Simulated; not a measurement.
input.yaml

```yaml
crystal:
  periodic: [false, false, false]
  atoms:
    - { symbol: B, position_ang: [0.0, 0.0, 0.0] }
    - { symbol: C, position_ang: [0.0, 0.0, 1.95] }
    - { symbol: H, position_ang: [-0.9996, -0.3092, 2.3205] }
    - { symbol: H, position_ang: [0.7676, -0.7111, 2.3205] }
    - { symbol: H, position_ang: [0.232, 1.0203, 2.3205] }
    - { symbol: F, position_ang: [1.1431, 0.0, -0.66] }
    - { symbol: H, position_ang: [-1.0305, 0.0, -0.595] }
    - { symbol: O, position_ang: [-0.219, -1.6079, 0.5392] }
    - { symbol: H, position_ang: [-0.6224, -2.1606, -0.2037] }
    - { symbol: H, position_ang: [-0.1495, -1.0979, 1.5797] }
basis:
  gaussian: { orbitals: "6-31G*" }
hamiltonian:
  xc: b3lyp
relax:
  f_tol: 0.15
  max_steps: 25
  restrain:
    - { distance: [0, 7], at: 1.41, k: 30.0 }
    - { distance: [9, 1], at: 1.11, k: 30.0 }
    - { distance: [0, 1], at: 2.8, k: 30.0 }
    - { distance: [9, 7], at: 2.21, k: 30.0 }
output:
  orbitals: {}
```

Run as:

```bash
$ dft run input.yaml --threads 1 --pin off --max-ram 2048MiB --backend cpu --events-out ev --progress --plain --runs-dir out
```

Hardware: 1 thread of Arm Neoverse V2 (shared host).

Question: Roughly how long does this run take, and how much memory?

Answer: 28 s, with a peak of 0.16 GiB, for 10 ionic steps.
